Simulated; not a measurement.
Exchange energies: the exact (Fock) value of the Kohn-Sham orbitals and density-functional approximations, as 100 (|E| - |E exact|)/|E exact|, negative where the magnitude is too small. Species: Rh4+ [Kr] 4d5; Cd+ [Kr] 4d10 5s1; Hf4+ [Xe] 4f14; Cm3+ [Rn] 5f7. All-electron calculation, non-relativistic Kohn-Sham, r2SCAN, spin-polarised, spherical densities, point nucleus; meta-GGA in the generalised Kohn-Sham scheme. Program: a radial shooting solver on a logarithmic mesh with Libxc functionals. Every spin shell is full or empty, so the densities are truly spherical. Functionals are evaluated on that one density, not self-consistently.

functional           Rh4+       Cd+      Hf4+      Cm3+
exact (hartree)  -132.667  -148.711  -288.369  -462.004
LDA                 -5.17     -4.94     -3.85     -3.52
PBE                 -0.50     -0.43     -0.19     -0.35
PBEsol              -2.43     -2.30     -1.72     -1.69
revPBE              -0.33     -0.28     -0.09     -0.28
AM05                -4.78     -4.59     -3.63     -3.36
APBE                +0.27     +0.32     +0.43     +0.19
SCAN                +0.17     +0.18     +0.20     0.00
Tao-Mo              -0.82     -0.79     -0.68     -0.84

Run times: 4 timed runs behind this took 0.15 to 0.24 s of wall time each, on one thread (processor not recorded).
